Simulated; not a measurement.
`NC1CCCCC1` and `CCCC1CCCCC1` differ in one atom or group.

PBE0-D4/def2-TZVP geometries, multiplicity 1. Each molecule was computed in one conformer, which needn't be the lowest.

| property | `NC1CCCCC1` |
| --- | --- |
| LUMO energy (ωB97M-V/def2-TZVPP) / eV | 2.35 |
| size of the dipole moment (B3LYP/def2-TZVPP) / D | 1.23 |
| HOMO energy (PBE0/def2-TZVPP) / eV | -6.71 |
| LUMO energy (PBE/def2-TZVPP) / eV | 0.12 |
| HOMO energy (ωB97M-V/def2-TZVPP) / eV | -9.12 |
| size of the dipole moment (PBE/def2-TZVPP) / D | 1.18 |

Problem. Give the same properties after the change, and the shifts. (Estimate.)

Solution. The calculation gave: 
```json
{"property": "LUMO energy (ωB97M-V/def2-TZVPP) / eV", "`CCCC1CCCCC1`": "2.48", "shift": "0.13"}
{"property": "size of the dipole moment (B3LYP/def2-TZVPP) / D", "`CCCC1CCCCC1`": "0.08", "shift": "-1.15"}
{"property": "HOMO energy (PBE0/def2-TZVPP) / eV", "`CCCC1CCCCC1`": "-8.10", "shift": "-1.39"}
{"property": "LUMO energy (PBE/def2-TZVPP) / eV", "`CCCC1CCCCC1`": "0.27", "shift": "0.15"}
{"property": "HOMO energy (ωB97M-V/def2-TZVPP) / eV", "`CCCC1CCCCC1`": "-10.37", "shift": "-1.25"}
{"property": "size of the dipole moment (PBE/def2-TZVPP) / D", "`CCCC1CCCCC1`": "0.08", "shift": "-1.10"}
```

With PBE0 the HOMO falls by 1.39 eV and the LUMO rises by 0.14 eV, so the gap widens by about 1.53 eV. PBE moves the HOMO by -1.54 eV and ωB97M-V by -1.25 eV. Dipoles are sizes alone; their direction can turn.

Positive LUMOs are unbound, so they and the gaps depend on the basis.

B3LYP here is the variant with VWN-RPA as its local correlation; programs differ in this.

Wall times of runs on species here (20 to 27 atoms): PBE0-D4/def2-TZVPP single point (2 runs), 11 to 12 s each; wB97M-V/def2-TZVPP single point (2 runs), 13 s each; B97M-V/def2-TZVPP single point (2 runs), 13 to 16 s each; PBE0-D4/def2-TZVP relaxation (2 runs), 21 to 30 s each. They ran on one NVIDIA H100 GPU, with 2 to 4 threads of AMD EPYC 7R13. The hosts and some GPUs were shared, so the times are rough. The program was a development build.
